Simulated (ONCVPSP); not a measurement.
## Transferability test, ONCV potential for radium

```
Element                 : radium
Generator               : ONCVPSP 4.0.1
Type                    : optimised norm-conserving Vanderbilt (ONCV)
Functional              : PBEsol
Relativity              : scalar-relativistic
Frozen core             : [Rn]
Valence charge          : 2
Reference configuration : 7s1 7p1
Partial waves           : 7s: rc 3.75 bohr, ncon 4, nbas 7, qcut 1.5 1/bohr, 3 projectors, debl 3.8 Ha; 7p: rc 4.00 bohr, ncon 3, nbas 6, qcut 1.8 1/bohr, 2 projectors, debl 0.3 Ha; d scattering state at 0.27 Ha: rc 3.95 bohr, ncon 4, nbas 7, qcut 2.2 1/bohr, 1 projector
Local potential         : polynomial inside 3.65 bohr (lpopt 5, dvloc0 0 Ha)
Core correction         : Teter function fitted to the true core (icmod 2), fcfact 0.7
```

In the d channel the program set the typed energies aside and used -0.081 Ha.

Energies are relative to the spin-unpolarised reference configuration 7s1 7p1; without spin polarisation the order of configurations can differ from experiment.

| valence configuration | charge | ΔE all-electron (eV) | error AE − PS (meV) |
| --- | --- | --- | --- |
| 7s1.5 7p0 | +0.5 | -0.187 | -8.3 |
| 6d0.5 7s1.5 7p0 | 0 | -1.377 | -27 |

(1) What are ΔE and the potential's error for 7s1 7p0?

(2) What are ΔE and the potential's error for 7s2 7p0?

Levels in the configuration 7s1.5 7p0:

| level | all-electron (eV) | pseudo (eV) |
| --- | --- | --- |
| 7s | -5.454 | -5.434 |

Note: ghosts flagged at negative energy: p at -16.0 eV; GHOST(+) flagged for s at 135.5 eV. A true bound ghost makes a file unfit for plane-wave use.

Results:

(1) ΔE = 3.101 eV all-electron; the error (AE − PS) is +0.3 meV.

(2) ΔE = -2.371 eV all-electron; the error (AE − PS) is -17 meV.

Time and hardware: the ONCVPSP run behind this took 7.8 s of wall time on one thread (processor not recorded).
